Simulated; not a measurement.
Reactions of C$_{3}$H$_{7}$FSi, SMILES `C=C(F)C[SiH3]`.

Computed with an electronic-structure code on PBE0-D4/def2-TZVP structures; ΔE is electronic, products minus reactants. CCSD(T)/CBS adds triple-zeta CCSD(T) − MP2 to the extrapolated MP2 energy (def2 sets, frozen cores). This one scheme is used for every species, atoms too. DFT in def2-TZVPP. Open shells (•) are unrestricted, without spin–orbit coupling. Spin–orbit coupling would lower the free atoms: a little for C, F, Si. Elements past krypton have def2 core potentials. Bonds to In, Sb, Zn are less sure, by a few kJ/mol each and by 10 to 20 or more in all where they break to atoms, as the def2 sets lack core-valence functions. Scalar relativity is left out up to krypton. Each species was taken in one conformer, which may not be the lowest.

```
                                                                      reaction  CCSD(T)/CBS(def2) (kJ/mol)
         `C=C(F)C[SiH3]` + `CO[Si](O)(O)O` → `CO[Si](O)(O)O[SiH3]` + `C=C(C)F`                        -119
                                     `C=C(F)C[SiH3]` + H–F → `C=C(F)CF` + SiH₄                          93
                                          `C=C(F)C[SiH3]` → `C[Si@H]1C[C@H]1F`                          37
                                     `C=C(F)C[SiH3]` + H₂ → `C=CF` + `C[SiH3]`                         -43
                  `C=C(F)C[SiH3]` + `[OH][SbH2]` → `[SiH3]C[O][SbH2]` + `C=CF`                          91
                                      `C=C(F)C[SiH3]` → 3 C• + F• + 7 H• + Si•                        4525
                                           `C=C(F)C[SiH3]` → `C/C([SiH3])=C\F`                           ?
                                                `C=C(F)C[SiH3]` → `CC(C)[Si]F`                           ?
  `C=C(F)C[SiH3]` + `[OH][Zn][O][SiH3]` → `[SiH3][O][Zn][O][SiH3]` + `C=C(C)F`                           ?
`C=C(F)C[SiH3]` + `[OH][In]([Cl])[Cl]` → `[SiH3][O][In]([Cl])[Cl]` + `C=C(C)F`                        -108
```

**Question.** Fill in the missing values. (Best estimate.)

**Answer.** The calculation gave: `C=C(F)C[SiH3]` → `C/C([SiH3])=C\F`: +2.8 kJ/mol; `C=C(F)C[SiH3]` → `CC(C)[Si]F`: -131.4 kJ/mol; `C=C(F)C[SiH3]` + `[OH][Zn][O][SiH3]` → `[SiH3][O][Zn][O][SiH3]` + `C=C(C)F`: -114.3 kJ/mol.

Largest T1 diagnostic: 0.016, for `[OH][Zn][O][SiH3]`.

Wall times of runs on species here (2 to 15 atoms): PBE0-D4/def2-TZVPP single point (19 runs), 0.05 to 4.8 s each on 2 to 4 threads, plus one NVIDIA H100 GPU for 2 of the runs; PBE0-D4/def2-TZVP relaxation (19 runs), 0.15 s to 2.6 min each on 2 to 4 threads, plus one NVIDIA H100 GPU for 2 of the runs; PBE0-D4/def2-TZVP vibrational analysis (15 runs), 0.15 s to 3.2 min each on 2 to 4 threads, plus one NVIDIA H100 GPU for one of the runs; CCSD(T)/def2-TZVPP single point (17 runs), 0.1 s to 6 min each on 2 to 4 threads, plus one NVIDIA H100 GPU for one of the runs. They ran on various AMD EPYC and Arm Neoverse processors (where recorded). Some hosts and some GPUs were shared, and the program was a development build.
